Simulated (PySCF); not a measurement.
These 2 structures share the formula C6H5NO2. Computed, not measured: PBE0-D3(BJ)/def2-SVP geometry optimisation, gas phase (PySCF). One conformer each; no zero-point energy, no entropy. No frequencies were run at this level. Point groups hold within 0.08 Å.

Question: Order them by energy at this level, lowest first, and give relative energies in kcal/mol.
A. nitrobenzene (`O=[N+]([O-])c1ccccc1`)
B. `CC1=COC(=O)[C@@H]1C#N`

Answer: B (0.0), A (32.5).

As drawn, the higher has an N–O linkage, which the lower lacks.

| SMILES | E (Eh) | E rel (kcal/mol) | dipole (D) | point group | A, B, C (MHz) |
| --- | --- | --- | --- | --- | --- |
| CC1=COC(=O)[C@@H]1C#N | -436.01126 | 0.0 | 5.29 | C1 | 2058, 1874, 1052 |
| O=[N+]([O-])c1ccccc1 | -435.95953 | 32.5 | 4.40 | C2v | 3998, 1294, 977.8 |

How do the relative energies change in single points at wB97X-D/def2-SVPD (no added dispersion term) on the same geometries?

| SMILES | PBE0-D3(BJ)/def2-SVP (kcal/mol) | wB97X-D/def2-SVPD (kcal/mol) | shift |
| --- | --- | --- | --- |
| CC1=COC(=O)[C@@H]1C#N | 0.0 | 0.0 | 0.0 |
| O=[N+]([O-])c1ccccc1 | 32.5 | 37.2 | +4.7 |

Each column counts from its own lowest isomer. The order is unchanged; the largest shift is 4.7 kcal/mol.

Wall-clock times with 14 atoms in the input: TDDFT wB97X-D/def2-SVPD (2 runs), 2.4 to 3.6 min each; PBE0-D3(BJ)/def2-SVP geometry optimisation (2 runs), 2.8 to 3.4 min each. They ran on one thread of Arm Neoverse V1 (where recorded). Each time covers all that its run computed. Some hosts were shared with other jobs.
